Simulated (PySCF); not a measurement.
C₂H₅ClOSi₂, SMILES O[Si@@H]1[SiH2]C=C1Cl. Heavy atoms are numbered as in [OH:1][Si@@H:2]1[SiH2:3][CH:4]=[C:5]1[Cl:6]. Hydrogens are named by the atom that carries them.

Coordinates come from a B3LYP-D3(BJ)/def2-SVP optimisation. The structure was generated by enumeration; whether it is a known compound was not checked. The values are those of a single conformer.

All values below come from PBE/def2-TZVP run with PySCF.

ESP charges are fitted to the potential on shells at 1.4 to 2.0 van der Waals radii. Atomic charges (e), one atom of each kind:

| atom | IAO | ESP fit | Löwdin | meta-Löwdin |
|---|---|---|---|---|
| O1 (OH) | -0.75 | -0.58 | -0.11 | -0.70 |
| Si2 (SiH) | 0.85 | 0.41 | 0.12 | 0.73 |
| Si3 (SiH2) | 0.38 | -0.05 | 0.19 | 0.28 |
| C4 (CH) | -0.40 | -0.07 | -0.26 | -0.32 |
| C5 | -0.29 | -0.18 | -0.56 | -0.21 |
| Cl6 | -0.02 | -0.05 | 0.37 | -0.04 |
| H on O1 | 0.37 | 0.42 | 0.18 | 0.35 |
| H on Si2 | -0.11 | -0.02 | -0.02 | -0.08 |
| H on Si3 | -0.10 | 0.00 | -0.03 | -0.07 |
| H on C4 | 0.16 | 0.13 | 0.13 | 0.13 |

Computed Mayer and Wiberg (Löwdin basis) orders of the bonds:
```csv
bond,Mayer,Wiberg
O1–Si2,1.24,1.70
Si2–Si3,0.91,1.00
Si3–C4,0.97,1.12
Si2–C5,0.88,1.05
C4–C5,1.73,1.98
C5–Cl6,1.04,1.72
```
